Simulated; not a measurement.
`CC(C)[O][Cd][NH2]` + `CO[Si](O)([SiH3])Cl` → `CC(C)[O][Cd][OH]` + `CO[Si](N)([SiH3])Cl`  (redistribution)

Program: an electronic-structure code. Geometries: PBE0-D4/def2-TZVP. ΔE: electronic, gas phase. CCSD(T)/CBS adds triple-zeta CCSD(T) − MP2 to the extrapolated MP2 energy (def2 sets, frozen cores). Functionals use def2-TZVPP. B3LYP here is the variant with VWN-RPA as its local correlation; programs differ in this. Elements past krypton have def2 core potentials. For Cd outer-core shells are correlated without core-valence functions, which leaves a few kJ/mol of doubt a bond. One conformer a species, not always the lowest.

(1) Is it downhill or uphill in electronic energy at CCSD(T)/CBS, and by how much? (An estimate is asked.)

(2) What do these levels give: r2SCAN-D4, PBE0-D4, B3LYP-D4, B2PLYP, PBE, PBE0, MP2/def2-TZVPP, CCSD/def2-TZVPP, HF/def2-QZVPP, SCS-MP2/def2-QZVPP, HF/CBS(def2), CCSD/CBS(def2)? (Estimate.)

Largest T1 diagnostic among the species: 0.016.

Answers

(1) The program gave: Uphill: ΔE = +32.4 kJ/mol.

(2) The calculation gave: r2SCAN-D4 33.7, PBE0-D4 33.3, B3LYP-D4 33.2, B2PLYP 33.9, PBE 31.5, PBE0 33.1, MP2/def2-TZVPP 39.1, CCSD/def2-TZVPP 36.3, HF/def2-QZVPP 29.9, SCS-MP2/def2-QZVPP 33.2, HF/CBS(def2) 29.6, CCSD/CBS(def2) 31.4 kJ/mol.

In def2-TZVPP, CCSD(T) changes the Hartree–Fock value by +5.3 kJ/mol (the triples alone add +0.9 kJ/mol) and MP2 changes it by +7.2 kJ/mol.

Wall times of runs on species here (13 to 15 atoms): PBE0-D4/def2-TZVPP single point (4 runs), 1.8 to 13 s each; r2SCAN-D4/def2-TZVPP single point (4 runs), 2.7 to 14 s each; CCSD(T)/def2-TZVPP single point (4 runs), 7 to 14 s each; PBE0-D4/def2-TZVP vibrational analysis (2 runs), 2.1 to 2.6 min each. They ran on one NVIDIA H100 GPU, with 2 threads of AMD EPYC 7R13. The hosts and some GPUs were shared, so the times are rough. The program was a development build.
